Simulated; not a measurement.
All-electron atom: the polonium ion Po62+ in [Ar] 3d4 (the NIST ground configuration). All-electron calculation, Dirac Kohn-Sham, relativistic LDA (MacDonald-Vosko exchange, VWN5 correlation), spin-unpolarised, spherical densities, finite nucleus; open shells fill j = l - 1/2 first; Fermi nuclear charge, rms radius 5.5628 fm. Program: a radial shooting solver on a logarithmic mesh with Libxc functionals.

Unscreened Slater integrals over Kohn-Sham orbitals (hartree). Large and small components are both included. Empty in this configuration: 3d5/2.

| integral | value |
|---|---|
| F0(3d3/2,3d3/2) | 6.3831 |
| F2(3d3/2,3d3/2) | 3.2717 |
| F0(3d3/2,3p3/2) | 5.7844 |
| F2(3d3/2,3p3/2) | 2.7065 |
| G1(3d3/2,3p3/2) | 2.7347 |
| G3(3d3/2,3p3/2) | 1.8515 |
| F0(3d3/2,3p1/2) | 6.0947 |
| G1(3d3/2,3p1/2) | 3.2581 |
| F0(3d3/2,3s1/2) | 5.8686 |
| G2(3d3/2,3s1/2) | 2.2831 |
| F0(3d3/2,3d5/2) | 6.2860 |
| F2(3d3/2,3d5/2) | 3.2379 |
| G2(3d3/2,3d5/2) | 3.1539 |
| G4(3d3/2,3d5/2) | 2.0411 |
| F0(3p3/2,3p3/2) | 5.4403 |
| F2(3p3/2,3p3/2) | 2.6980 |
| F0(3p3/2,3p1/2) | 5.6775 |
| G2(3p3/2,3p1/2) | 2.6888 |
| F0(3p3/2,3s1/2) | 5.4996 |
| G1(3p3/2,3s1/2) | 3.5486 |
| F0(3p3/2,3d5/2) | 5.7139 |
| F2(3p3/2,3d5/2) | 2.7203 |
| G1(3p3/2,3d5/2) | 2.8071 |
| G3(3p3/2,3d5/2) | 1.9017 |
| F0(3p1/2,3p1/2) | 5.9652 |
| F0(3p1/2,3s1/2) | 5.7465 |
| G1(3p1/2,3s1/2) | 3.5394 |
| F0(3p1/2,3d5/2) | 6.0110 |
| G3(3p1/2,3d5/2) | 2.1321 |
| F0(3s1/2,3s1/2) | 5.5740 |
| F0(3s1/2,3d5/2) | 5.7967 |
| G2(3s1/2,3d5/2) | 2.3264 |
| F0(3d5/2,3d5/2) | 6.1949 |
| F2(3d5/2,3d5/2) | 3.2113 |
| F4(3d5/2,3d5/2) | 2.0796 |

The run behind this took 0.07 s (wall time) on one thread (processor not recorded).
